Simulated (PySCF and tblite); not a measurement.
Values are calculated unless marked as measured or tabulated.
C₄H₄BrNO₂, numbered as in [CH3:1][O:2][c:3]1[cH:4][c:5]([Br:6])[n:7][o:8]1.

Geometries GFN2-xTB; weights from B3LYP-D3(BJ)/def2-SVP (IEF-PCM, dimethylsulfoxide) energies and GFN2-xTB thermal corrections, with symmetry numbers and mirror pairs. Conformers within 2.5 kcal/mol (GFN2-xTB free energy) were kept, 3 at most. Couplings: B3LYP/6-31G* with pcJ-1 on H (gas phase; spin-dipole term only for pairs with B, N, F, Si or P). Couplings are for ¹H. H–H couplings come out 0.1 to 0.9 Hz lower than with pcJ-1 on all atoms. Programs: PySCF with density fitting and tblite.

Torsions listed: C1–O2–C3–O8.

```
conformer  shape  weight %
        1   180°      87.2
        2     0°      12.8
```

Give the couplings in each conformer and the averages at 298.15 K (pairs that fast motion interchanges averaged).


| coupling | pairs | 1 | 2 | average (Hz) |
| --- | --- | --- | --- | --- |
| ²J(H1,H1) | 3 | -11.7 | -11.7 | -11.7 |

Spin–orbit effects of the heavy atoms on shieldings are missing.


Conformer gaps in def2-SVP on xTB geometries can be 2 kcal/mol too large for S=O, P=O and other polar bonds.

The calculation behind this (12 atoms in its input) took 96 s of wall time on one thread of Arm Neoverse V1. The host was shared with other jobs, which can slow a run.
